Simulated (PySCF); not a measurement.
```xyz
5

O     -1.7261    -0.6279    -0.4443
C     -0.6223    -0.3488    -0.0522
Al     1.1587    -0.2606     0.7783
H     -0.4839     0.8399     0.3816
H      1.6737     0.3974    -0.6635
```

Charge -1, multiplicity 1.

Q: Give the Mulliken and meta-Löwdin atomic charges from B3LYP-D3(BJ)/def2-TZVPD in PySCF 2.14.0.

A: 
```csv
atom,Mulliken (e),meta-Löwdin (e)
O1,-0.51,-0.44
C2,0.35,0.05
Al3,-0.69,-0.41
H4,-0.02,-0.02
H5,-0.13,-0.18
```
